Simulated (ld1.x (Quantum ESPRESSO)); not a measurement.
## How hard is this calcium TM potential?

| Property | Result |
| --- | --- |
| Element | Ca |
| Generator | ld1.x (Quantum ESPRESSO) 7.5 |
| Type | norm-conserving Troullier–Martins (Kleinman–Bylander form) |
| Functional | PBE |
| Relativity | scalar-relativistic |
| Frozen core | [Ne] |
| Valence charge | 10 |
| Reference configuration | 3s2 3p6 3d0 4s0.5 4p0 (charge +1.5) |
| Partial waves | 3p (bound): rc 1.30 bohr; 3d (bound, empty): rc 2.45 bohr; 3s (bound): rc 1.15 bohr |
| Local potential | the s channel |
| Core correction | a·sin(br)/r model core inside 1.12 bohr |

Occupied shells without a wave of their own: 4s. They enter only through the test configuration that unscreens the potential, and ld1.x also counts them in the model core charge.

The pseudo-atom Hamiltonian at the reference potential is diagonalised in spherical Bessel functions j_l(qr) that vanish at 20 bohr, with q² up to the cutoff. All-electron valence levels (Ry): 3p -2.8532, 4p -0.6195, 3d -0.8826, 3s -4.2598, 4s -0.8673.

Problem. How do the lowest levels (Ry) of each channel move with the cutoff, and are there ghosts?

Solution.

| cutoff (Ry) | p #1 | p #2 | p #3 | d #1 | d #2 | s #1 | s #2 | f #1 | Σ f·Δε (mRy) |
| --- | --- | --- | --- | --- | --- | --- | --- | --- | --- |
| 8 | -2.2885 | -0.5467 | -0.2282 | -0.5328 | -0.2287 | -3.8016 | -0.8139 | -0.1794 | 4333.6 |
| 21 | -2.8343 | -0.6169 | -0.2527 | -0.8124 | -0.3018 | -4.0715 | -0.8425 | -0.1795 | 504.8 |
| 40 | -2.8493 | -0.6199 | -0.2538 | -0.8824 | -0.3130 | -4.2416 | -0.8681 | -0.1795 | 61.5 |
| 70 | -2.8531 | -0.6203 | -0.2539 | -0.8826 | -0.3130 | -4.2496 | -0.8693 | -0.1795 | 22.3 |
| 110 | -2.8532 | -0.6203 | -0.2539 | -0.8826 | -0.3130 | -4.2591 | -0.8705 | -0.1795 | 1.9 |
| 200 | -2.8533 | -0.6203 | -0.2539 | -0.8826 | -0.3130 | -4.2599 | -0.8706 | -0.1795 | 0.1 |
| 400 | -2.8533 | -0.6203 | -0.2539 | -0.8826 | -0.3130 | -4.2599 | -0.8706 | -0.1795 | 0.0 |

Result: no extra level below or beside the all-electron valence levels (p, d, s, f tested); 10 mRy is reached at 90 Ry and 1 mRy at 160 Ry.

ld1.x takes every shell without a wave as core, so the model core holds the 4s electrons as well and exchange and correlation see them twice. This cancels in the reference configuration, but the file is broken for other ones, and its errors say nothing about a proper core correction.

Timing: the calculation behind this took 1.4 s of wall time on one thread (processor not recorded).
